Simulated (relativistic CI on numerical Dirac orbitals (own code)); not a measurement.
# Line list: Electric-dipole lines, Lr⁶²⁺

Computed by Dirac-Coulomb-Breit CI, KLI orbitals optimised for each configuration, model QED (radiative potential, 1s self-energy scaled to tabulated hydrogen-like ionisation energies), unscaled Slater integrals (own radial code, finite nucleus).

Configuration list (outside the closed core [Ar] 3d10): 4s2.4p6.4d5, 4s2.4p6.4d4.4f, 4s2.4p5.4d6, 4s2.4p5.4d5.4f, 4s.4p6.4d6, 4s.4p6.4d5.4f, 4s2.4p6.4d3.4f.5s, 4s2.4p6.4d4.5s, 4s2.4p6.4d4.5p, 4s2.4p6.4d4.5d, 4s2.4p5.4d5.5s, 4s2.4p6.4d4.5f, 4p6.4d6.4f, 4s2.4p6.4d3.5s.5p, 4s2.4p6.4d4.5g, 4s.4p6.4d4.4f.5s, 4s2.4p6.4d4.6s, 4p6.4d7, 4p5.4d8, 4p5.4d7.4f, 4s2.4p6.4d3.5s2, 4s2.4p6.4d2.4f.5s2, 4s2.4p5.4d3.4f.5s2, 4s.4p6.4d3.4f.5s2. Double excitations out of closed p, d and f shells are left out; levels of such configurations are missing from the list, as are those of other unlisted configurations, and high levels can miss mixing partners. These lack a partner that the ground configuration has and come out too high: 4s2.4p5.4d5.5s.

```csv
λ vac (Å),Lower,Upper,A (s⁻¹),gf,Branching (%)
25.360,4s2.4p6.4d5 4D_3/2 [5],4s2.4p6.4d4.4f 2P°_3/2 [267],4.02e+12,1.55e+00,46.0
25.486,4s2.4p6.4d5 6S_5/2 [2],4s2.4p6.4d4.4f 4D°_3/2 [232],3.03e+12,1.18e+00,75.5
25.492,4s2.4p6.4d5 2D_5/2 [1],4s2.4p6.4d4.4f 2F°_5/2 [93],9.49e+12,5.55e+00,99.7
25.537,4s2.4p6.4d5 2D_5/2 [1],4s2.4p5.4d6 2D°_3/2 [92],2.96e+12,1.16e+00,96.4
25.574,4s2.4p6.4d5 6S_5/2 [2],4s2.4p6.4d4.4f 4P°_3/2 [228],3.57e+12,1.40e+00,70.4
25.588,4s2.4p6.4d5 4G_7/2 [3],4s2.4p6.4d4.4f 2G°_9/2 [251],1.08e+12,1.06e+00,21.2
25.590,4s2.4p6.4d5 2G_9/2 [6],4s2.4p6.4d4.4f 2H°_9/2 [263],1.63e+12,1.60e+00,24.0
25.595,4s2.4p6.4d5 4G_7/2 [3],4s2.4p6.4d4.4f 2F°_7/2 [249],1.53e+12,1.20e+00,31.2
25.623,4s2.4p6.4d5 2D_5/2 [1],4s2.4p5.4d6 2D°_3/2 [90],6.25e+12,2.46e+00,99.5
25.683,4s2.4p6.4d5 4G_7/2 [3],4s2.4p6.4d4.4f 4P°_5/2 [244],7.43e+12,4.41e+00,81.4
25.685,4s2.4p6.4d5 6S_5/2 [11],4s2.4p6.4d4.4f 6P°_3/2 [395],7.74e+12,3.06e+00,81.7
25.709,4s2.4p6.4d5 2H_11/2 [4],4s2.4p6.4d4.4f 2I°_11/2 [248],4.52e+12,5.37e+00,65.0
25.743,4s2.4p6.4d5 6S_5/2 [2],4s2.4p6.4d4.4f 6P°_5/2 [220],7.10e+12,4.23e+00,84.2
25.748,4s2.4p6.4d5 2D_5/2 [7],4s2.4p6.4d4.4f 2F°_5/2 [264],3.84e+12,2.29e+00,56.7
25.775,4s2.4p6.4d5 2D_3/2 [10],4s2.4p6.4d4.4f 2F°_5/2 [291],3.81e+12,2.28e+00,86.2
25.792,4s2.4p6.4d5 6S_5/2 [2],4s2.4p6.4d4.4f 2F°_7/2 [218],1.82e+12,1.45e+00,40.0
25.839,4s2.4p6.4d5 2G_9/2 [6],4s2.4p6.4d4.4f 2G°_9/2 [251],2.35e+12,2.35e+00,46.2
25.846,4s2.4p6.4d5 2G_9/2 [6],4s2.4p6.4d4.4f 2F°_7/2 [249],2.44e+12,1.95e+00,49.8
25.874,4s2.4p6.4d5 2D_5/2 [1],4s2.4p6.4d4.4f 2F°_7/2 [86],7.64e+12,6.13e+00,99.9
25.874,4s2.4p6.4d5 2F_7/2 [8],4s2.4p6.4d4.4f 2H°_9/2 [263],4.52e+12,4.53e+00,66.2
25.910,4s2.4p6.4d5 2G_9/2 [6],4s2.4p6.4d4.4f 2I°_11/2 [248],2.35e+12,2.83e+00,33.8
25.928,4s2.4p6.4d5 4D_3/2 [5],4s2.4p6.4d4.4f 2F°_5/2 [235],3.45e+12,2.09e+00,81.9
25.929,4s2.4p6.4d5 2G_9/2 [6],4s2.4p6.4d4.4f 2G°_9/2 [245],1.55e+12,1.56e+00,54.8
25.941,4s2.4p6.4d5 2G_9/2 [6],4s2.4p6.4d4.4f 4G°_11/2 [243],1.08e+12,1.30e+00,45.1
25.956,4s2.4p6.4d5 4D_7/2 [12],4s2.4p6.4d4.4f 4D°_7/2 [398],3.03e+12,2.45e+00,42.2
26.009,4s2.4p6.4d5 4G_9/2 [14],4s2.4p6.4d4.4f 4G°_9/2 [400],4.28e+12,4.34e+00,62.6
26.097,4s2.4p6.4d5 4G_11/2 [13],4s2.4p6.4d4.4f 4G°_11/2 [393],2.16e+12,2.64e+00,36.8
26.108,4s2.4p6.4d5 2H_11/2 [4],4s2.4p6.4d4.4f 2I°_13/2 [225],6.58e+12,9.42e+00,99.2
26.160,4s2.4p6.4d5 4G_11/2 [13],4s2.4p6.4d4.4f 4H°_13/2 [391],3.97e+12,5.71e+00,59.1
26.167,4s2.4p6.4d5 2H_11/2 [4],4s2.4p6.4d4.4f 2H°_11/2 [222],2.75e+12,3.39e+00,47.1
26.182,4s2.4p6.4d5 4G_7/2 [3],4s2.4p6.4d4.4f 2G°_9/2 [219],3.88e+12,3.98e+00,64.8
26.187,4s2.4p6.4d5 4G_7/2 [3],4s2.4p6.4d4.4f 2F°_7/2 [218],1.61e+12,1.33e+00,35.5
26.236,4s2.4p6.4d5 2H_11/2 [4],4s2.4p6.4d4.4f 2G°_9/2 [219],1.95e+12,2.02e+00,32.7
26.267,4s2.4p6.4d5 2D_3/2 [10],4s2.4p6.4d4.4f 2D°_3/2 [276],4.06e+12,1.68e+00,79.5
26.284,4s2.4p6.4d5 2D_5/2 [7],4s2.4p6.4d4.4f 2F°_7/2 [234],3.33e+12,2.76e+00,59.8
26.358,4s2.4p6.4d5 2I_13/2 [15],4s2.4p6.4d4.4f 4H°_13/2 [391],2.74e+12,3.99e+00,40.7
26.373,4s2.4p6.4d5 2I_13/2 [15],4s2.4p6.4d4.4f 2K°_15/2 [390],6.31e+12,1.05e+01,100.0
26.376,4s2.4p6.4d5 2G_9/2 [6],4s2.4p6.4d4.4f 2H°_11/2 [222],3.06e+12,3.83e+00,52.4
26.683,4s2.4p6.4d5 2H_9/2 [19],4s2.4p6.4d4.4f 4G°_11/2 [393],2.21e+12,2.83e+00,37.6
26.984,4s2.4p6.4d5 6S_5/2 [11],4s2.4p6.4d4.4f 4P°_5/2 [347],2.98e+12,1.95e+00,67.6
27.338,4s2.4p6.4d5 4G_9/2 [14],4s2.4p6.4d4.4f 2H°_11/2 [349],1.69e+12,2.28e+00,46.4
27.625,4s2.4p6.4d5 6S_5/2 [2],4s2.4p6.4d4.4f 4D°_7/2 [162],1.34e+12,1.23e+00,59.0
27.931,4s2.4p6.4d5 2H_11/2 [4],4s2.4p6.4d4.4f 2G°_9/2 [165],1.14e+12,1.33e+00,55.2
29.420,4s2.4p6.4d5 2I_13/2 [15],4s2.4p5.4d6 2H°_11/2 [317],1.84e+12,2.87e+00,74.3
31.699,4s2.4p6.4d5 4G_7/2 [3],4s2.4p5.4d6 2G°_9/2 [99],6.97e+11,1.05e+00,93.6
```

Terms are leading LS components. Brackets give the number of a level in order of energy, since labels repeat. The list gives strong lines, with weight on those to low levels, without lines whose two gauges differ by over a factor of 2.5, among the lowest 400 of 10805 levels, so that lines to higher ones, which can be the strongest, are missing. Levels whose partners in the same complex of configurations lie outside the list can be far off, and so can their lines. Rates are taken at the computed energies, electric ones in the length gauge.

At this charge energies of transitions that change n are usually good to better than 1 %, and those within a shell (Δn = 0) to a few per cent.

LS names give the leading component of a level, which can be under half, so a name can repeat, a term be missing and a line seem to break the LS rules.

Time and hardware: the calculation behind this took 13 s of wall time on one thread of Arm Neoverse V2. The host was shared, so the time is rough.
